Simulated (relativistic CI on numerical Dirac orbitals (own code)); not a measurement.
These numbers are calculated, not measured: Dirac-Coulomb-Breit CI, orbitals from a KLI potential per configuration, model QED, valence Slater integrals scaled by 0.85, P86 correlation estimate, and configurations built on the next ion tied to the tabulated ionisation energy (semi-empirical) (own radial code, finite nucleus).

CI space (outside the closed core [Rn] 5f14): 7s2.7p, 7s2.7d, 7s2.8s, 7s2.8p, 7s2.8d, 7s2.9s, 7s2.7f, 7s2.8f, 7s.6d2, 7s.7p2, 7s2.9p, 7p.6d2, 7s.7p.6d, 7s2.5g, 7s2.9d, 7s2.6g, 7s.6d.7d. Levels of other configurations are missing.

Configurations that consist of the next ion and one excited electron were tied to the tabulated ionisation energy; Rydberg ones are usually within 1,000 to 3,000 cm⁻¹ and the lowest ones within about 6,000 (9,000 in d shells), while levels on excited terms of the next ion carry the error of that term, and the other configurations can be misplaced by 10,000 cm⁻¹ or more. Rates follow the energies as ν³ (E1, M1) or ν⁵ (E2), so rates, branching and lifetimes can be off by large factors. The fine structure of a lone outer electron comes out too small, for d and f at times inverted, and misplaced configurations move strength between like terms.

Outline of the computed level scheme of Lr I. Lowest level of each configuration: 7s2.7p 2P°_1/2 at 0.0000 eV; 7s.7p.6d 4F°_3/2 at 2.3928 eV; 7s2.8s 2S_1/2 at 2.4321 eV; 7s.7p2 4P_1/2 at 2.8543 eV; 7s2.8p 2P°_1/2 at 3.1599 eV; 7s.6d2 4F_3/2 at 3.3360 eV; 7s2.7d 2D_3/2 at 3.4458 eV; 7s2.9s 2S_1/2 at 3.7345 eV; 7s2.9p 2P°_1/2 at 4.0151 eV.

Some strong electric-dipole decays among the lowest 33 levels: 7s2.7d 2D_3/2 → 7s2.7p 2P°_1/2 (4.9e+07 s⁻¹); 7s2.8s 2S_1/2 → 7s2.7p 2P°_1/2 (3.5e+07 s⁻¹); 7s2.7d 2D_5/2 → 7s2.7p 2P°_3/2 (3.3e+07 s⁻¹); 7s2.8s 2S_1/2 → 7s2.7p 2P°_3/2 (3.0e+07 s⁻¹); 7s2.9s 2S_1/2 → 7s2.7p 2P°_3/2 (1.9e+07 s⁻¹); 7s2.9s 2S_1/2 → 7s2.7p 2P°_1/2 (1.7e+07 s⁻¹); 7s2.7d 2D_3/2 → 7s2.7p 2P°_3/2 (9.4e+06 s⁻¹); 7s2.9p 2P°_3/2 → 7s2.8s 2S_1/2 (6.3e+06 s⁻¹).

Rates of lines that live on the mixing of spin multiplicities can be off by large factors.

LS names give the leading component of a level, which can be under half, so a name can repeat, a term be missing and a line seem to break the LS rules.

The run behind this took 7.9 s (wall time) on one thread (processor not recorded).
